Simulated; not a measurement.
Db+, configuration [Rn] 5f14 6d1.5 7s2 7p0.5 (fractional occupations, a model configuration). Calculated with a radial shooting solver on a logarithmic mesh with Libxc functionals: Dirac Kohn-Sham, PBEsol, spin-unpolarised, spherical densities, point nucleus; open shells fill j = l - 1/2 first.

Normalised radial functions P(r) = r R(r) (large component), r in bohr:

```
   r/bohr * 6d3/2 (the largest magnitude, 0.745, reaches the edge; | marks zero)
 0.002862                             *
 0.003358                             *
 0.003973                             *
 0.004662                             *
 0.005471                             *
 0.006472                             *
 0.007595                             *
 0.008913                             *
  0.01054                             *
  0.01237                             *
  0.01452                             |*
  0.01718                             |*
  0.02016                             |*
  0.02365                             | *
  0.02798                             | *
  0.03283                             |  *
  0.03853                             |   *
  0.04558                             |    *
  0.05349                             |    *
  0.06277                             |     *
  0.07425                             |     *
  0.08714                             |    *
   0.1031                             |  *
    0.121                             |*
    0.142                           * |
   0.1679                       *     |
   0.1971                     *       |
   0.2312                     *       |
   0.2735                        *    |
    0.321                            *|
   0.3767                             |    *
   0.4456                             |         *
   0.5229                             |           *
   0.6137                             |          *
    0.726                             |    *
   0.8519                          *  |
   0.9997                 *           |
    1.183         *                   |
    1.388    *                        |
    1.629  *                          |
    1.927   *                         |
    2.261     *                       |
    2.674         *                   |
    3.138              *              |
    3.683                  *          |
    4.357                      *      |
    5.113                         *   |
        6                           * |
    7.097                            *|
    8.329                             *
    9.774                             *
    11.56                             *
    13.57                             *
```

6d3/2: eigenvalue -12.230 eV, 3 radial nodes at r = 0.126, 0.328, 0.800 bohr, <r> = 2.17 bohr, 90 % of the charge inside 3.33 bohr.

Timing: the run behind this needed 0.33 s (wall time) on one thread (processor not recorded).
